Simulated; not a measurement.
Reactions of CH₇BFNSn (`[CH3][SnH2][B](N)F`).

Gas-phase electronic energies from the program, PBE0-D4/def2-TZVP geometries. CCSD(T)/CBS adds triple-zeta CCSD(T) − MP2 to the extrapolated MP2 energy (def2 sets, frozen cores). This one scheme is used for every species, atoms too. No spin–orbit coupling; open shells (•) take unrestricted orbitals. Spin–orbit coupling would lower the free atoms: a little for B, C, F; strongly for Sn. Elements past krypton have def2 core potentials. For Ge, Sn, Te outer-core shells are correlated without core-valence functions, so the limit isn't a true one: a few kJ/mol of doubt a bond, and 10 to 20 or more in all where bonds break to atoms. Scalar relativity is left out up to krypton. Each species was taken in one conformer, which may not be the lowest.

```
                                                              reaction  HF/CBS(def2) (kcal/mol)  CCSD(T)/CBS(def2) (kcal/mol)
              `[CH3][SnH2][B](N)F` + CH₃SH → `C[S][SnH2][CH3]` + `NBF`                    -19.7                         -17.8
                 `[CH3][SnH2][B](N)F` → B• + C• + F• + 7 H• + N• + Sn•                    736.7                        1008.4
   `[CH3][SnH2][B](N)F` + `C[SiH2]O` → `C[SiH2]OB(N)F` + `[CH3][SnH3]`                    -40.3                         -31.5
                `[CH3][SnH2][B](N)F` + HCl → `[CH3][SnH2][Cl]` + `NBF`                    -34.4                         -26.7
                     `[CH3][SnH2][B](N)F` + H₂ → `[CH3][SnH3]` + `NBF`                    -15.9                          -6.7
            `[CH3][SnH2][B](N)F` + H₂Te → `NB(F)[TeH]` + `[CH3][SnH3]`                    -12.7                         -10.9
           `[CH3][SnH2][B](N)F` + `N=CO` → `[CH3][SnH2][O]C=N` + `NBF`                    -10.9                          -8.6
                 `[CH3][SnH2][B](N)F` + NH₃ → `NB(N)F` + `[CH3][SnH3]`                    -29.6                         -21.9
                 `[CH3][SnH2][B](N)F` + H₂O → `NB(O)F` + `[CH3][SnH3]`                    -36.6                         -27.3
`[CH3][SnH2][B](N)F` + `[OH][GeH3]` → `NB(F)[O][GeH3]` + `[CH3][SnH3]`                    -40.4                         -32.1
```

Largest T1 diagnostic: 0.014, for `[CH3][SnH2][O]C=N`.

Wall-clock times of runs on species here (2 to 13 atoms): PBE0-D4/def2-TZVP relaxation (20 runs), 0.15 to 72 s each on 2 to 4 threads, plus one NVIDIA H100 GPU for one of the runs; PBE0-D4/def2-TZVP vibrational analysis (16 runs), 0.15 s to 2.2 min each on 2 to 4 threads. They ran on various AMD EPYC, Arm Neoverse and Intel Xeon processors (where recorded). Some hosts and some GPUs were shared, and the program was a development build.
